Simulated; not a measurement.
Fm0.25+, configuration [Rn] 5f12 7s1.75 (fractional occupations, a model configuration). Method: Dirac Kohn-Sham, PBE, spin-unpolarised, spherical densities, finite nucleus; open shells fill j = l - 1/2 first; Fermi nuclear charge, rms radius 5.89 fm (estimated from 0.836 A^(1/3) + 0.57 fm); computed with a radial shooting solver on a logarithmic mesh with Libxc functionals.

X-ray form factor f0, the Fourier transform of the density (f0(0) = 99.75):

sin(theta)/lambda (1/angstrom)  f0 (electrons)
0.05                                    98.323
0.1                                     94.792
0.15                                    90.326
0.2                                     85.531
0.25                                    80.679
0.3                                     75.965
0.4                                     67.459
0.5                                     60.422
0.6                                     54.658
0.8                                     45.800
1                                       39.260
1.25                                    33.015
1.5                                     27.989
2                                       20.399

Timing: the calculation behind this took 0.23 s on one thread (processor not recorded).
